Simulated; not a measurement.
Start from `[SiH3][GeH2][SH]` and change one atom or group to get `C[SiH2][GeH2][SH]`.

PBE0-D4/def2-TZVP geometries, multiplicity 1. Each molecule was computed in one conformer, which needn't be the lowest.

Scalar relativity is left out up to krypton.

```json
{"property": "LUMO energy (PBE/def2-TZVPP) / eV", "`[SiH3][GeH2][SH]`": "-1.18"}
{"property": "LUMO energy (ωB97M-V/def2-TZVPP) / eV", "`[SiH3][GeH2][SH]`": "1.46"}
{"property": "HOMO–LUMO gap (B3LYP/def2-TZVPP) / eV", "`[SiH3][GeH2][SH]`": "6.47"}
{"property": "HOMO energy (PBE/def2-TZVPP) / eV", "`[SiH3][GeH2][SH]`": "-6.04"}
{"property": "LUMO energy (PBE0/def2-TZVPP) / eV", "`[SiH3][GeH2][SH]`": "-0.33"}
{"property": "size of the dipole moment (B3LYP/def2-TZVPP) / D", "`[SiH3][GeH2][SH]`": "1.18"}
```

(1) Give the same properties after the change, and the shifts. (Best estimate.)

Answers

(1) The calculation gave: 
```csv
property,`C[SiH2][GeH2][SH]`,shift
LUMO energy (PBE/def2-TZVPP) / eV,-1.12,0.06
LUMO energy (ωB97M-V/def2-TZVPP) / eV,1.48,0.02
HOMO–LUMO gap (B3LYP/def2-TZVPP) / eV,6.29,-0.18
HOMO energy (PBE/def2-TZVPP) / eV,-5.85,0.19
LUMO energy (PBE0/def2-TZVPP) / eV,-0.28,0.05
size of the dipole moment (B3LYP/def2-TZVPP) / D,1.66,0.48
```

With PBE0 the HOMO rises by 0.25 eV and the LUMO rises by 0.05 eV, so the gap narrows by about 0.20 eV. PBE moves the HOMO by 0.19 eV and ωB97M-V by 0.34 eV. Dipoles are sizes alone; their direction can turn.

B3LYP here is the variant with VWN-RPA as its local correlation; programs differ in this.

Positive LUMOs are unbound, so they and the gaps depend on the basis.

Wall-clock times of runs on species here (9 to 12 atoms): PBE0-D4/def2-TZVPP single point (2 runs), 4.4 to 5.5 s each on 2 to 4 threads; B97M-V/def2-TZVPP single point, 12 s on 2 threads; wB97M-V/def2-TZVPP single point (2 runs), 16 to 18 s each on 2 to 4 threads; PBE0-D4/def2-TZVP relaxation (2 runs), 30 to 46 s each on 2 to 4 threads; PBE0-D4/def2-TZVP vibrational analysis, 2.8 min on 2 threads. They ran on Arm Neoverse V1 or Intel Xeon Platinum 8259CL. The hosts were shared with other jobs. The program was a development build.
